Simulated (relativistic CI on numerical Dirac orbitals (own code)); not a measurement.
Energy levels of Ts68+

Computed by Dirac-Coulomb-Breit CI, orbitals from a KLI potential per configuration, QED by a radiative potential, unscaled Slater integrals (own radial code, finite nucleus).

CI space (outside the closed core [Ar] 3d10): 4s2.4p6.4d10.4f3, 4s2.4p6.4d9.4f4, 4s2.4p6.4d10.4f2.5s, 4s2.4p5.4d10.4f4, 4s2.4p6.4d10.4f.5s2, 4s2.4p6.4d10.4f2.5p, 4s2.4p4.4d10.4f5, 4s2.4p6.4d9.4f3.5s, 4s.4p6.4d10.4f4, 4s2.4p6.4d10.4f.5s.5p, 4s2.4p6.4d9.4f2.5s2, 4s2.4p6.4d10.4f2.5d, 4s2.4p6.4d9.4f3.5p, 4s2.4p6.4d10.4f.5s.5d, 4s2.4p6.4d10.4f.5p2, 4s2.4p6.4d10.4f2.5f, 4s2.4p6.4d10.4f2.5g, 4s2.4p6.4d10.4f.5p.5d, 4p6.4d10.4f5, 4s2.4p5.4d10.4f3.5s, 4s2.4p6.4d10.4f2.6s, 4s2.4p5.4d10.4f2.5s2, 4s2.4p6.4d10.4f.5d2, 4s2.4p6.4d10.4f2.6p, 4s2.4p6.4d10.4f2.6d, 4s2.4p6.4d10.4f2.6g, 4s.4p6.4d10.4f2.5s2, 4s2.4p6.4d10.4f2.7s, 4p6.4d10.4f4.5s. Levels of other configurations are missing.

```
No.     Configuration  Term     J   E (eV)   %  Next component (%)  Lifetime (s)
 41  4s2.4p6.4d10.4f3   2F°   7/2  200.978  60              19 2G°      2.31e-07
 42       4d9.4f4(3H)    4H   9/2  430.649  21               16 2H      7.12e-11
 43       4d9.4f4(3H)    4H   7/2  434.407  21               20 4G      7.47e-11
 44       4d9.4f4(3H)    4I  11/2  436.763  19               19 2I      1.39e-10
 45       4d9.4f4(3H)    4G   5/2  438.391  24               18 4F      8.73e-11
 46       4d9.4f4(3H)    4F   3/2  440.104  30               23 6G      4.87e-10
 47       4d9.4f4(3F)    4P   1/2  441.200  37               20 4D      6.96e-11
 48       4d9.4f4(3H)    2K  13/2  442.760  23               18 4L      4.02e-09
 49       4d9.4f4(3H)    4F   3/2  443.847  24               17 6G      6.84e-11
 50       4d9.4f4(3F)    4F   5/2  444.759  17               17 2D      9.06e-11
 51       4d9.4f4(1D)    2G   9/2  447.734  19               18 2H      2.25e-09
 52       4d9.4f4(1D)    2F   7/2  452.750  17               17 4G      2.62e-10
 53       4d9.4f4(1S)    2D   5/2  470.009  18               17 4D      7.67e-10
 54       4d9.4f4(5I)    6I  11/2  480.844  25               24 4H      7.76e-11
 55       4d9.4f4(3F)    4F   9/2  484.931  21               12 4G      6.53e-11
 56       4d9.4f4(5I)    6K  13/2  485.130  24               22 4I      1.04e-10
 57       4d9.4f4(5I)    4I   9/2  486.746  27               21 6H      5.23e-11
 58       4d9.4f4(5F)    6P   3/2  487.954  27               21 6D      9.36e-11
 59       4d9.4f4(3F)    4F   7/2  488.195  21               17 6F      5.58e-11
 60       4d9.4f4(5G)    6F   5/2  488.568  22               16 4D      8.66e-11
 61       4d9.4f4(3H)    4K  15/2  488.934  24               19 4L      1.97e-10
 62       4d9.4f4(5I)    4H   7/2  489.914  25               17 6G      4.14e-11
 63       4d9.4f4(5I)    4G   5/2  490.303  26               25 6H      5.15e-11
 64       4d9.4f4(5I)    4K  11/2  490.934  35               13 2I      1.50e-10
 65   4s2.4p6.4d9.4f4    2I  13/2  491.127  21               21 2K      6.15e-11
 66       4d9.4f4(3K)    4M  19/2  491.817  23               22 2M      2.36e-08
 67       4d9.4f4(3K)    4L  17/2  491.940  25               20 4M      8.38e-11
 68       4d9.4f4(1L)    2N  21/2  491.954  32               22 2O              
 69       4d9.4f4(3K)    4H   7/2  492.250  29               21 2G      3.61e-11
 70       4d9.4f4(5I)    4L  15/2  493.908  25               19 2K      8.94e-11
 71       4d9.4f4(3M)    4L  13/2  494.385  25               19 2K      1.05e-10
 72       4d9.4f4(5I)    6G   5/2  494.510  40               16 2F      5.59e-11
 73       4d9.4f4(3G)    2H   9/2  494.528  27               21 4H      8.79e-11
 74       4d9.4f4(3F)    4G  11/2  494.619  16               14 2I      6.58e-11
 75   4s2.4p6.4d9.4f4    2D   3/2  494.844  19               19 6G      5.15e-11
 76       4d9.4f4(3F)    4D   1/2  495.044  30               21 6F      3.57e-11
 77       4d9.4f4(3P)    4D   7/2  495.370  20               19 2F      4.93e-11
 78   4s2.4p6.4d9.4f4    2K  15/2  495.371  19               18 4K      1.05e-10
 79       4d9.4f4(3F)    4D   5/2  495.951  24               17 4F      5.12e-11
 80       4d9.4f4(3F)    4F   7/2  496.057  22               17 6G      7.13e-11
 81       4d9.4f4(3F)    4H  11/2  496.518  20               19 4I      7.73e-11
 82       4d9.4f4(5I)    4L  13/2  496.914  20               18 4H      2.83e-10
 83       4d9.4f4(1G)    2D   3/2  497.318  23               21 4D      3.73e-11
 84       4d9.4f4(3F)    4H  11/2  498.000  19               18 4I      2.02e-10
 85       4d9.4f4(3K)    4H   9/2  498.406  22               19 4I      1.00e-10
```

Energies count from the lowest computed level; ° marks odd parity; lifetimes are radiative, by E1, M1, E2, M2 decay to levels of this space only. Percentages are summed over parent terms; the parents shown are those of the largest component, closed shells are left out there.

The mean weight of the leading LS term, summed over parents, in these 45 levels is 25 %, and that of the leading jj configuration (from the same eigenvectors) 97 %, so jj coupling describes them better and the LS labels are nominal.

At this charge energies of transitions that change n are usually good to better than 1 %, and those within a shell (Δn = 0) to a few per cent.

LS names give the leading component of a level, which can be under half, so a name can repeat, a term be missing and a line seem to break the LS rules.

Cost: the calculation behind this took 20 s on one thread (processor not recorded).
